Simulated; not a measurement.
Species: Es I. Configuration: [Rn] 5f11 7s2.

Method: scalar-relativistic Kohn-Sham, LDA (Slater exchange, VWN5 correlation), spin-polarised, spherical densities, point nucleus; open shells are filled with parallel spins first (spin-orbit coupling, left out, can overturn this in heavy ions); hard spherical wall at 2.5 bohr; computed with a radial shooting solver on a logarithmic mesh with Libxc functionals.

Energy parts (hartree):
part                       energy
total                 -33806.0860
kinetic                41333.0615
electron-nucleus      -87205.5908
Hartree                12593.5518
exchange-correlation    -527.1086

Orbitals (lengths in bohr, moments of r in powers of bohr):
| orbital | occ. | eigenvalue (hartree) | <r^2> | <r^4> | <1/r> |
|---|---|---|---|---|---|
| 1s up | 1 | -5116.611 | 0.0002105 | 1.303e-07 | 141.8 |
| 1s down | 1 | -5116.611 | 0.0002105 | 1.303e-07 | 141.8 |
| 2s up | 1 | -983.3328 | 0.003116 | 0.00001719 | 33.42 |
| 2s down | 1 | -983.3320 | 0.003116 | 0.00001719 | 33.42 |
| 2p up | 3 | -792.0661 | 0.002918 | 0.00001709 | 26.55 |
| 2p down | 3 | -792.0652 | 0.002918 | 0.00001708 | 26.55 |
| 3s up | 1 | -252.7686 | 0.02001 | 0.0006056 | 12.20 |
| 3s down | 1 | -252.7547 | 0.02001 | 0.0006055 | 12.20 |
| 3p up | 3 | -200.6441 | 0.02221 | 0.0007714 | 10.30 |
| 3p down | 3 | -200.6294 | 0.02221 | 0.0007714 | 10.30 |
| 3d up | 5 | -160.8173 | 0.01862 | 0.0006021 | 9.472 |
| 3d down | 5 | -160.8054 | 0.01861 | 0.0006020 | 9.472 |
| 4s up | 1 | -65.90010 | 0.09099 | 0.01181 | 5.345 |
| 4s down | 1 | -65.88977 | 0.09099 | 0.01181 | 5.345 |
| 4p up | 3 | -48.95374 | 0.1088 | 0.01718 | 4.589 |
| 4p down | 3 | -48.94420 | 0.1088 | 0.01717 | 4.589 |
| 4d up | 5 | -33.80198 | 0.1177 | 0.02114 | 4.140 |
| 4d down | 5 | -33.79146 | 0.1177 | 0.02113 | 4.141 |
| 4f up | 7 | -18.36572 | 0.1120 | 0.02179 | 3.802 |
| 4f down | 7 | -18.35110 | 0.1120 | 0.02175 | 3.803 |
| 5s up | 1 | -13.99654 | 0.3738 | 0.1954 | 2.466 |
| 5s down | 1 | -13.95313 | 0.3732 | 0.1948 | 2.468 |
| 5p up | 3 | -8.59528 | 0.4861 | 0.3376 | 2.088 |
| 5p down | 3 | -8.54160 | 0.4852 | 0.3365 | 2.091 |
| 5d up | 5 | -3.47560 | 0.6700 | 0.6811 | 1.738 |
| 5d down | 5 | -3.41464 | 0.6693 | 0.6806 | 1.740 |
| 5f up | 7 | 1.09626 | 1.327 | 2.728 | 1.196 |
| 5f down | 4 | 1.15572 | 1.337 | 2.769 | 1.193 |
| 6s up | 1 | -1.00058 | 1.737 | 3.978 | 1.039 |
| 6s down | 1 | -0.94735 | 1.745 | 4.014 | 1.036 |
| 6p up | 3 | 0.31611 | 2.202 | 6.075 | 0.8887 |
| 6p down | 3 | 0.35942 | 2.211 | 6.120 | 0.8854 |
| 6d up | 0 | 1.80302 | 2.603 | 8.256 | 0.8226 |
| 6d down | 0 | 1.83751 | 2.611 | 8.299 | 0.8203 |
| 6f up | 0 | 3.80913 | 2.575 | 9.043 | 0.9563 |
| 6f down | 0 | 3.84271 | 2.572 | 9.039 | 0.9592 |
| 7s up | 1 | 3.03487 | 2.760 | 9.991 | 0.9176 |
| 7s down | 1 | 3.06870 | 2.758 | 9.989 | 0.9185 |
| 7p up | 0 | 4.44757 | 2.676 | 9.829 | 0.9533 |
| 7p down | 0 | 4.48332 | 2.672 | 9.815 | 0.9540 |

The highest occupied level is 7s down at 83.504 eV. The configuration is held as typed, so some empty levels lie below it. The pressure on the wall is 6340 GPa. The density falls to 0.001 e/bohr^3 at r = 2.45 bohr. Summed over all electrons, <r^2> = 51.19 bohr^2, which gives a Langevin (diamagnetic) susceptibility term of -40.5 x 10^-6 cm^3/mol. Spin moment in Bohr magnetons: 3.

Run time: the calculation behind this took 0.38 s on one thread (processor not recorded).
